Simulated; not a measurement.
**Molecular dynamics of F2GeH4**

The input (input.yaml):

```yaml
crystal:
  periodic: [false, false, false]
  atoms:
    - { symbol: Ge, position_ang: [-0.193435, -0.016208, -0.079798] }
    - { symbol: H, position_ang: [-0.061481, 0.853356, 1.504407] }
    - { symbol: H, position_ang: [1.221501, -0.587855, 0.052934] }
    - { symbol: H, position_ang: [-0.535273, 1.277501, -0.825924] }
    - { symbol: F, position_ang: [-0.983096, -1.226022, -1.075443] }
    - { symbol: F, position_ang: [-1.529477, -0.609552, 1.362096] }
    - { symbol: H, position_ang: [-0.866339, 0.202682, 1.751628] }
basis:
  gaussian: { orbitals: def2-SVP }
hamiltonian:
  xc: b3lyp
md:
  timestep: 0.5
  n_steps: 200
  ensemble: nve
  temperature: 100.0
  initial_velocities: maxwell_boltzmann
  seed: 9956
```

Command:

```bash
$ dft run input.yaml --threads 1 --pin off --max-ram 2048MiB --backend cpu --events-out ev --progress --plain --runs-dir out
```

It starts at the highest image of a converged band. Of that band: Neighbouring images differ by up to 1.8 eV, so the band resolves the path poorly. A vibrational analysis at the climbing image gives one clearly imaginary mode, 1031i cm⁻¹: a first-order saddle point.

Output, in part (one step line in 3, the closing report, with atoms numbered from 0):

```
md step     0: t =     0.00 fs  T =   100.0 K  F+E_penalty+E_count = -62006.05659507 eV  E_kin = 0.064630 eV  conserved = -62005.99196507 eV  (23 SCF iters)
md step     3: t =     1.50 fs  T =    90.9 K  F+E_penalty+E_count = -62006.05064810 eV  E_kin = 0.058727 eV  conserved = -62005.99192103 eV  (23 SCF iters)
md step     6: t =     3.00 fs  T =    71.9 K  F+E_penalty+E_count = -62006.03829057 eV  E_kin = 0.046441 eV  conserved = -62005.99184931 eV  (23 SCF iters)
md step     9: t =     4.50 fs  T =    57.4 K  F+E_penalty+E_count = -62006.02894726 eV  E_kin = 0.037126 eV  conserved = -62005.99182081 eV  (22 SCF iters)
md step    12: t =     6.00 fs  T =    53.6 K  F+E_penalty+E_count = -62006.02650998 eV  E_kin = 0.034657 eV  conserved = -62005.99185271 eV  (22 SCF iters)
md step    15: t =     7.50 fs  T =    54.2 K  F+E_penalty+E_count = -62006.02694081 eV  E_kin = 0.035041 eV  conserved = -62005.99189940 eV  (23 SCF iters)
md step    18: t =     9.00 fs  T =    50.5 K  F+E_penalty+E_count = -62006.02452070 eV  E_kin = 0.032629 eV  conserved = -62005.99189165 eV  (23 SCF iters)
md step    21: t =    10.50 fs  T =    44.5 K  F+E_penalty+E_count = -62006.02060605 eV  E_kin = 0.028778 eV  conserved = -62005.99182850 eV  (24 SCF iters)
md step    24: t =    12.00 fs  T =    48.6 K  F+E_penalty+E_count = -62006.02321713 eV  E_kin = 0.031415 eV  conserved = -62005.99180259 eV  (23 SCF iters)
md step    27: t =    13.50 fs  T =    67.7 K  F+E_penalty+E_count = -62006.03558960 eV  E_kin = 0.043736 eV  conserved = -62005.99185360 eV  (22 SCF iters)
md step    30: t =    15.00 fs  T =    92.4 K  F+E_penalty+E_count = -62006.05158877 eV  E_kin = 0.059701 eV  conserved = -62005.99188793 eV  (25 SCF iters)
md step    33: t =    16.50 fs  T =   116.6 K  F+E_penalty+E_count = -62006.06720322 eV  E_kin = 0.075380 eV  conserved = -62005.99182356 eV  (25 SCF iters)
md step    36: t =    18.00 fs  T =   154.3 K  F+E_penalty+E_count = -62006.09137701 eV  E_kin = 0.099694 eV  conserved = -62005.99168268 eV  (26 SCF iters)
md step    39: t =    19.50 fs  T =   235.2 K  F+E_penalty+E_count = -62006.14354473 eV  E_kin = 0.151978 eV  conserved = -62005.99156642 eV  (25 SCF iters)
md step    42: t =    21.00 fs  T =   384.4 K  F+E_penalty+E_count = -62006.24007750 eV  E_kin = 0.248416 eV  conserved = -62005.99166124 eV  (26 SCF iters)
md step    45: t =    22.50 fs  T =   591.0 K  F+E_penalty+E_count = -62006.37392680 eV  E_kin = 0.381983 eV  conserved = -62005.99194334 eV  (29 SCF iters)
md step    48: t =    24.00 fs  T =   831.9 K  F+E_penalty+E_count = -62006.52937722 eV  E_kin = 0.537629 eV  conserved = -62005.99174858 eV  (28 SCF iters)
md step    51: t =    25.50 fs  T =  1141.2 K  F+E_penalty+E_count = -62006.72970182 eV  E_kin = 0.737585 eV  conserved = -62005.99211691 eV  (28 SCF iters)
md step    54: t =    27.00 fs  T =  1458.2 K  F+E_penalty+E_count = -62006.93473495 eV  E_kin = 0.942447 eV  conserved = -62005.99228789 eV  (29 SCF iters)
md step    57: t =    28.50 fs  T =  1745.5 K  F+E_penalty+E_count = -62007.12005048 eV  E_kin = 1.128118 eV  conserved = -62005.99193240 eV  (28 SCF iters)
md step    60: t =    30.00 fs  T =  2044.3 K  F+E_penalty+E_count = -62007.31372967 eV  E_kin = 1.321250 eV  conserved = -62005.99247982 eV  (29 SCF iters)
md step    63: t =    31.50 fs  T =  2273.4 K  F+E_penalty+E_count = -62007.46158459 eV  E_kin = 1.469309 eV  conserved = -62005.99227572 eV  (29 SCF iters)
md step    66: t =    33.00 fs  T =  2468.9 K  F+E_penalty+E_count = -62007.58775393 eV  E_kin = 1.595660 eV  conserved = -62005.99209422 eV  (28 SCF iters)
md step    69: t =    34.50 fs  T =  2652.5 K  F+E_penalty+E_count = -62007.70683828 eV  E_kin = 1.714317 eV  conserved = -62005.99252097 eV  (28 SCF iters)
md step    72: t =    36.00 fs  T =  2764.1 K  F+E_penalty+E_count = -62007.77847906 eV  E_kin = 1.786459 eV  conserved = -62005.99201986 eV  (28 SCF iters)
md step    75: t =    37.50 fs  T =  2864.2 K  F+E_penalty+E_count = -62007.84379449 eV  E_kin = 1.851149 eV  conserved = -62005.99264519 eV  (25 SCF iters)
md step    78: t =    39.00 fs  T =  2859.0 K  F+E_penalty+E_count = -62007.84043026 eV  E_kin = 1.847782 eV  conserved = -62005.99264857 eV  (28 SCF iters)
md step    81: t =    40.50 fs  T =  2754.8 K  F+E_penalty+E_count = -62007.77273146 eV  E_kin = 1.780411 eV  conserved = -62005.99232049 eV  (29 SCF iters)
md step    84: t =    42.00 fs  T =  2600.1 K  F+E_penalty+E_count = -62007.67313454 eV  E_kin = 1.680469 eV  conserved = -62005.99266561 eV  (28 SCF iters)
md step    87: t =    43.50 fs  T =  2369.6 K  F+E_penalty+E_count = -62007.52335048 eV  E_kin = 1.531504 eV  conserved = -62005.99184622 eV  (28 SCF iters)
md step    90: t =    45.00 fs  T =  2194.2 K  F+E_penalty+E_count = -62007.41013252 eV  E_kin = 1.418120 eV  conserved = -62005.99201259 eV  (28 SCF iters)
md step    93: t =    46.50 fs  T =  2070.9 K  F+E_penalty+E_count = -62007.33024840 eV  E_kin = 1.338454 eV  conserved = -62005.99179417 eV  (24 SCF iters)
md step    96: t =    48.00 fs  T =  2056.3 K  F+E_penalty+E_count = -62007.32028539 eV  E_kin = 1.328965 eV  conserved = -62005.99132057 eV  (25 SCF iters)
md step    99: t =    49.50 fs  T =  2210.4 K  F+E_penalty+E_count = -62007.42066825 eV  E_kin = 1.428576 eV  conserved = -62005.99209224 eV  (26 SCF iters)
md step   102: t =    51.00 fs  T =  2420.4 K  F+E_penalty+E_count = -62007.55612135 eV  E_kin = 1.564292 eV  conserved = -62005.99182946 eV  (25 SCF iters)
md step   105: t =    52.50 fs  T =  2689.4 K  F+E_penalty+E_count = -62007.73070434 eV  E_kin = 1.738182 eV  conserved = -62005.99252232 eV  (28 SCF iters)
md step   108: t =    54.00 fs  T =  2890.3 K  F+E_penalty+E_count = -62007.86083778 eV  E_kin = 1.868006 eV  conserved = -62005.99283167 eV  (28 SCF iters)
md step   111: t =    55.50 fs  T =  2971.4 K  F+E_penalty+E_count = -62007.91270538 eV  E_kin = 1.920429 eV  conserved = -62005.99227596 eV  (25 SCF iters)
md step   114: t =    57.00 fs  T =  2993.8 K  F+E_penalty+E_count = -62007.92764320 eV  E_kin = 1.934899 eV  conserved = -62005.99274427 eV  (29 SCF iters)
md step   117: t =    58.50 fs  T =  2908.4 K  F+E_penalty+E_count = -62007.87173209 eV  E_kin = 1.879720 eV  conserved = -62005.99201206 eV  (30 SCF iters)
md step   120: t =    60.00 fs  T =  2815.0 K  F+E_penalty+E_count = -62007.81153945 eV  E_kin = 1.819304 eV  conserved = -62005.99223571 eV  (30 SCF iters)
md step   123: t =    61.50 fs  T =  2683.3 K  F+E_penalty+E_count = -62007.72660608 eV  E_kin = 1.734214 eV  conserved = -62005.99239184 eV  (29 SCF iters)
md step   126: t =    63.00 fs  T =  2506.6 K  F+E_penalty+E_count = -62007.61169038 eV  E_kin = 1.620007 eV  conserved = -62005.99168325 eV  (29 SCF iters)
md step   129: t =    64.50 fs  T =  2376.0 K  F+E_penalty+E_count = -62007.52788310 eV  E_kin = 1.535612 eV  conserved = -62005.99227111 eV  (24 SCF iters)
md step   132: t =    66.00 fs  T =  2229.6 K  F+E_penalty+E_count = -62007.43266872 eV  E_kin = 1.441012 eV  conserved = -62005.99165654 eV  (23 SCF iters)
md step   135: t =    67.50 fs  T =  2146.5 K  F+E_penalty+E_count = -62007.37916756 eV  E_kin = 1.387277 eV  conserved = -62005.99189018 eV  (23 SCF iters)
md step   138: t =    69.00 fs  T =  2090.5 K  F+E_penalty+E_count = -62007.34332107 eV  E_kin = 1.351059 eV  conserved = -62005.99226197 eV  (29 SCF iters)
md step   141: t =    70.50 fs  T =  2018.6 K  F+E_penalty+E_count = -62007.29623304 eV  E_kin = 1.304642 eV  conserved = -62005.99159123 eV  (23 SCF iters)
md step   144: t =    72.00 fs  T =  2010.0 K  F+E_penalty+E_count = -62007.29128661 eV  E_kin = 1.299050 eV  conserved = -62005.99223650 eV  (29 SCF iters)
md step   147: t =    73.50 fs  T =  1992.9 K  F+E_penalty+E_count = -62007.27971884 eV  E_kin = 1.288037 eV  conserved = -62005.99168158 eV  (22 SCF iters)
md step   150: t =    75.00 fs  T =  2035.2 K  F+E_penalty+E_count = -62007.30722597 eV  E_kin = 1.315364 eV  conserved = -62005.99186164 eV  (29 SCF iters)
md step   153: t =    76.50 fs  T =  2107.7 K  F+E_penalty+E_count = -62007.35447906 eV  E_kin = 1.362177 eV  conserved = -62005.99230234 eV  (29 SCF iters)
md step   156: t =    78.00 fs  T =  2157.8 K  F+E_penalty+E_count = -62007.38619206 eV  E_kin = 1.394615 eV  conserved = -62005.99157671 eV  (29 SCF iters)
md step   159: t =    79.50 fs  T =  2271.6 K  F+E_penalty+E_count = -62007.46040698 eV  E_kin = 1.468139 eV  conserved = -62005.99226774 eV  (29 SCF iters)
md step   162: t =    81.00 fs  T =  2370.4 K  F+E_penalty+E_count = -62007.52383013 eV  E_kin = 1.532021 eV  conserved = -62005.99180915 eV  (29 SCF iters)
md step   165: t =    82.50 fs  T =  2504.8 K  F+E_penalty+E_count = -62007.61081783 eV  E_kin = 1.618858 eV  conserved = -62005.99195952 eV  (25 SCF iters)
md step   168: t =    84.00 fs  T =  2646.0 K  F+E_penalty+E_count = -62007.70270435 eV  E_kin = 1.710127 eV  conserved = -62005.99257753 eV  (30 SCF iters)
md step   171: t =    85.50 fs  T =  2711.0 K  F+E_penalty+E_count = -62007.74405787 eV  E_kin = 1.752111 eV  conserved = -62005.99194699 eV  (29 SCF iters)
md step   174: t =    87.00 fs  T =  2767.3 K  F+E_penalty+E_count = -62007.78116899 eV  E_kin = 1.788475 eV  conserved = -62005.99269407 eV  (29 SCF iters)
md step   177: t =    88.50 fs  T =  2726.8 K  F+E_penalty+E_count = -62007.75465534 eV  E_kin = 1.762319 eV  conserved = -62005.99233651 eV  (25 SCF iters)
md step   180: t =    90.00 fs  T =  2627.5 K  F+E_penalty+E_count = -62007.69052161 eV  E_kin = 1.698153 eV  conserved = -62005.99236821 eV  (25 SCF iters)
md step   183: t =    91.50 fs  T =  2467.4 K  F+E_penalty+E_count = -62007.58747697 eV  E_kin = 1.594656 eV  conserved = -62005.99282121 eV  (25 SCF iters)
md step   186: t =    93.00 fs  T =  2206.1 K  F+E_penalty+E_count = -62007.41761498 eV  E_kin = 1.425819 eV  conserved = -62005.99179550 eV  (25 SCF iters)
md step   189: t =    94.50 fs  T =  1996.6 K  F+E_penalty+E_count = -62007.28250471 eV  E_kin = 1.290418 eV  conserved = -62005.99208674 eV  (25 SCF iters)
md step   192: t =    96.00 fs  T =  1843.6 K  F+E_penalty+E_count = -62007.18299737 eV  E_kin = 1.191511 eV  conserved = -62005.99148634 eV  (22 SCF iters)
md step   195: t =    97.50 fs  T =  1836.0 K  F+E_penalty+E_count = -62007.17803593 eV  E_kin = 1.186637 eV  conserved = -62005.99139885 eV  (22 SCF iters)
md step   198: t =    99.00 fs  T =  1983.6 K  F+E_penalty+E_count = -62007.27424569 eV  E_kin = 1.282000 eV  conserved = -62005.99224590 eV  (25 SCF iters)
md step   200: t =   100.00 fs  T =  2096.4 K  F+E_penalty+E_count = -62007.34686978 eV  E_kin = 1.354883 eV  conserved = -62005.99198640 eV  (24 SCF iters)
Total energy: -62007.34716985 eV, -2278.7279784025 hartree
Atom 0 at    -0.429015    -0.227475    -0.054783 Å, force     4.338575     2.022557    -4.901549 eV/Å
Atom 1 at     3.179174     6.208255     5.812433 Å, force     0.133594     0.484322    -0.776767 eV/Å
Atom 2 at     1.007618    -0.643912     0.258914 Å, force     0.114849     0.105751     0.390029 eV/Å
Atom 3 at    -0.718438     1.190154    -0.577694 Å, force    -0.010057     0.098167     0.327784 eV/Å
Atom 4 at    -0.621284    -1.102599    -1.532130 Å, force    -0.759147    -0.780242    -0.208329 eV/Å
Atom 5 at    -1.350556    -0.500001     1.222207 Å, force    -3.684198    -1.446208     4.392093 eV/Å
Atom 6 at     3.072864     5.822745     6.430991 Å, force    -0.133616    -0.484348     0.776739 eV/Å
Dipole moment:     0.146047     0.212743     0.168800 e Å
```

The run went to its last step. The conserved energy stayed within 0.15 meV per atom of its start (net change -0.003 meV per atom), so the integration is sound. The kinetic energy rose, since the run started high on the potential surface and went downhill. It ends in pieces (F2GeH2 + H2), so much of that is their flight and rotation, not heat. A run of 0.1 ps of so small a system gives no equilibrium averages. The orbitals stay closed-shell, which can raise the energy where a bond breaks towards radicals; this wasn't checked here.

Between its relaxed ends the band would form Ge1–F6, H2–H7 and break Ge1–H2, F6–H7. These pairs go: Ge1–F6 2.05 → 1.60 Å, H2–H7 1.06 → 0.74 Å, Ge1–H2 1.81 → 9.43 Å, F6–H7 1.12 → 9.31 Å. In the last frame they stand as after the step (other bonds may differ from the relaxed reactants and products). It ends as F2GeH2 + H2. Pairs count as bonded within 1.25 times the sum of covalent radii (0.12 Å more for H–H).

Last frame:

```xyz
7
Properties=species:S:1:pos:R:3
Ge -0.429 -0.228 -0.055
H 3.179 6.208 5.812
H 1.008 -0.644 0.259
H -0.718 1.190 -0.578
F -0.621 -1.103 -1.532
F -1.351 -0.500 1.222
H 3.073 5.823 6.431
```

Time of the run: 6.7 min on 1 thread of Arm Neoverse V2, with other jobs on the host, peak memory 0.18 GiB.
